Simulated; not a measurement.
All-electron atom: Fe4+ in [Ar] 3d4.

Method: non-relativistic Kohn-Sham, LDA (Slater exchange, Perdew-Wang correlation), spin-unpolarised, spherical densities, point nucleus; computed with a radial shooting solver on a logarithmic mesh with Libxc functionals.

Energy parts (Ry):
part                       energy
total                 -2513.82083
kinetic                2510.99281
electron-nucleus      -5889.80788
Hartree                 967.19310
exchange-correlation   -102.19885

Orbitals (lengths in bohr, moments of r in powers of bohr; r(max) is where P^2 peaks):
orbital  occ.  eigenvalue (Ry)   r(max)
1s          2        -512.9311  0.03902
2s          2        -63.68228   0.2257
2p          6        -55.64974   0.1810
3s          2        -11.01194   0.7033
3p          6         -8.63104   0.7071
3d          4         -4.70397   0.6706
4s          0         -3.18137    1.898
4p          0         -2.58618    2.091

The highest occupied level is 3d at -64.001 eV. The density falls to 0.001 e/bohr^3 at r = 2.50 bohr.

Timing: the run behind this took 0.09 s (wall time) on one thread (processor not recorded).
